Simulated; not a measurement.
Reaction (redistribution): `CC[Si]SC` + `[NH2][GeH2][Cl]` → `CS[Si]N` + `C[CH2][GeH2][Cl]`

Calculated with an electronic-structure code (gas phase, PBE0-D4/def2-TZVP geometries, no zero-point term in ΔE). CCSD(T)/CBS is the MP2 limit (def2-TZVPP, def2-QZVPP) plus CCSD(T) − MP2 in def2-TZVPP, frozen cores. DFT in def2-TZVPP. For Ge outer-core shells are correlated without core-valence functions, which leaves a few kJ/mol of doubt a bond. Scalar relativity is left out up to krypton. One conformer a species, not always the lowest.

| level | ΔE (kJ/mol) |
| --- | --- |
| PBE0-D4 | -94.7 |
| BHLYP-D4 | -97.8 |
| MP2/def2-SVP | -92.9 |
| MP2/def2-QZVPP | -99.2 |

Problem. What does CCSD(T)/CBS give? (An estimate is asked.)

Solution. The program gave: -96.8 kJ/mol. The listed levels differ from it by 2.1, -1.0, 3.9, -2.4 kJ/mol.

Largest T1 diagnostic among the species: 0.014.

From BLYP to BHLYP (50 % exact exchange), in def2-TZVPP and without D4, ΔE moves by −4.3 kJ/mol. In def2-TZVPP, CCSD(T) changes the Hartree–Fock value by +6.8 kJ/mol (the triples alone add +2.1 kJ/mol) and MP2 changes it by +3.2 kJ/mol.

CCSD(T)/CBS has its own doubt, a few kJ/mol and more with outer-core shells, so smaller differences from it don't rank the levels.

Wall-clock times of runs on species here (7 to 13 atoms): PBE0-D4/def2-TZVPP single point (4 runs), 2.1 to 3.3 s each; PBE0-D4/def2-TZVP vibrational analysis (4 runs), 70 s to 3.1 min each. They ran on 2 to 4 threads of Arm Neoverse V1 or Arm Neoverse V2 (where recorded). Some hosts were shared, and the program was a development build.
